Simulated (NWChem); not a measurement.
Molecule: C$_{2}$H$_{4}$AlF$_{2}$N; SMILES of its parts CC#N.[F][AlH][F]

```xyz
10

Al     0.0001     1.2908     0.4254
H      0.0001     1.4508     1.9995
F      1.4103     1.6337    -0.3987
F     -1.4098     1.6347    -0.3989
C      0.0001    -3.3318    -0.1708
C     -0.0003    -1.8895     0.0211
N     -0.0006    -0.7465     0.1724
H     -0.9389    -3.6420    -0.6395
H      0.1033    -3.8343     0.7959
H      0.8362    -3.6178    -0.8164
```
Atoms are numbered in this order, from 1.

Computed with NWChem. Geometry: optimised at B3LYP/6-31G* (spherical d). Ions are spin-unrestricted doublets at the neutral geometry; other ion states weren't tried.

| level | vertical ionisation energy, ΔSCF (eV) | −ε(HOMO) (eV) | ΔSCF minus −ε(HOMO) (eV) |
|---|---|---|---|
| B3LYP/def2-SVP | 10.76 | 7.85 | 2.91 |
| PBE/def2-SVP | 10.26 | 6.61 | 3.65 |
| PBE0/def2-SVP | 10.76 | 8.10 | 2.66 |
| LRC-wPBEh/def2-SVP | ___ | ___ | ___ |
| Hartree-Fock/def2-SVP | 10.34 | 11.65 | -1.31 |

Some entries are withheld; supply them.


- LRC-wPBEh/def2-SVP, vertical ionisation energy, ΔSCF (eV): 12.53
- LRC-wPBEh/def2-SVP, −ε(HOMO) (eV): 10.00
- LRC-wPBEh/def2-SVP, ΔSCF minus −ε(HOMO) (eV): 2.53
